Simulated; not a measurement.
Relaxation of F₃H₅NOSTa (12 atoms, charge 0, multiplicity 1), to a largest force component of 0.03 eV/Å in at most 50 steps.

These are results of RKS PBE/def2-SVP, not measurements.

```xyz
12
Properties=species:S:1:pos:R:3
Ta -0.126 0.355 0.091
O 1.861 0.223 0.128
H 2.335 0.552 0.920
F -0.052 0.339 2.014
N 0.059 -0.485 -1.711
H -0.647 -1.080 -2.159
H 0.954 -0.562 -2.209
F -0.491 2.166 -0.249
F -1.800 -0.532 0.175
S 1.139 -2.993 1.005
H 1.068 -3.351 -0.308
H 1.954 -1.916 0.689
```

Question: Where does it end, and by what steps?

Answer: It did not converge within its limit. After 49 steps the energy has fallen by 0.296 eV; H12 moved furthest, 1.75 Å. Joined: Ta1–S10 (3.69 → 2.91 Å).

```json
{"step": "0", "energy less start (eV)": "0.0000", "largest force component (eV/Å)": "0.866", "accepted": "yes"}
{"step": "2", "energy less start (eV)": "-0.0941", "largest force component (eV/Å)": "0.413", "accepted": "yes"}
{"step": "4", "energy less start (eV)": "-0.1470", "largest force component (eV/Å)": "0.511", "accepted": "yes"}
{"step": "6", "energy less start (eV)": "-0.2080", "largest force component (eV/Å)": "0.202", "accepted": "yes"}
{"step": "8", "energy less start (eV)": "-0.2182", "largest force component (eV/Å)": "0.073", "accepted": "yes"}
{"step": "10", "energy less start (eV)": "-0.2219", "largest force component (eV/Å)": "0.078", "accepted": "yes"}
{"step": "12", "energy less start (eV)": "-0.2279", "largest force component (eV/Å)": "0.164", "accepted": "yes"}
{"step": "14", "energy less start (eV)": "-0.2300", "largest force component (eV/Å)": "0.151", "accepted": "yes"}
{"step": "16", "energy less start (eV)": "-0.2359", "largest force component (eV/Å)": "0.123", "accepted": "yes"}
{"step": "18", "energy less start (eV)": "-0.2388", "largest force component (eV/Å)": "0.462", "accepted": "yes"}
{"step": "20", "energy less start (eV)": "-0.2466", "largest force component (eV/Å)": "0.048", "accepted": "yes"}
{"step": "22", "energy less start (eV)": "-0.2469", "largest force component (eV/Å)": "0.679", "accepted": "no"}
{"step": "24", "energy less start (eV)": "-0.2523", "largest force component (eV/Å)": "0.073", "accepted": "yes"}
{"step": "26", "energy less start (eV)": "-0.2531", "largest force component (eV/Å)": "0.032", "accepted": "yes"}
{"step": "28", "energy less start (eV)": "-0.2540", "largest force component (eV/Å)": "0.122", "accepted": "yes"}
{"step": "30", "energy less start (eV)": "-0.2546", "largest force component (eV/Å)": "0.047", "accepted": "yes"}
{"step": "32", "energy less start (eV)": "-0.2547", "largest force component (eV/Å)": "0.261", "accepted": "no"}
{"step": "34", "energy less start (eV)": "-0.2558", "largest force component (eV/Å)": "0.176", "accepted": "yes"}
{"step": "36", "energy less start (eV)": "-0.2590", "largest force component (eV/Å)": "0.130", "accepted": "yes"}
{"step": "38", "energy less start (eV)": "-0.2678", "largest force component (eV/Å)": "0.098", "accepted": "yes"}
{"step": "40", "energy less start (eV)": "-0.2729", "largest force component (eV/Å)": "0.065", "accepted": "yes"}
{"step": "42", "energy less start (eV)": "-0.2780", "largest force component (eV/Å)": "0.428", "accepted": "yes"}
{"step": "44", "energy less start (eV)": "-0.2828", "largest force component (eV/Å)": "0.303", "accepted": "no"}
{"step": "46", "energy less start (eV)": "-0.2925", "largest force component (eV/Å)": "0.041", "accepted": "yes"}
{"step": "48", "energy less start (eV)": "-0.2958", "largest force component (eV/Å)": "0.096", "accepted": "yes"}
{"step": "49", "energy less start (eV)": "-0.2964", "largest force component (eV/Å)": "0.059", "accepted": "yes"}
```

```xyz
12
Properties=species:S:1:pos:R:3
Ta 0.039 0.131 0.120
O 1.895 0.499 -0.067
H 2.860 0.518 -0.104
F 0.177 -0.145 2.039
N -0.035 -0.405 -1.818
H -0.819 -0.921 -2.232
H 0.732 -0.335 -2.495
F -0.607 1.903 0.123
F -1.663 -0.739 0.207
S 0.769 -2.664 0.441
H 2.125 -2.550 0.373
H 0.782 -2.577 1.802
```

Run time: 2.1 min on 4 threads of Arm Neoverse V1 (shared host), peak memory 0.23 GiB.
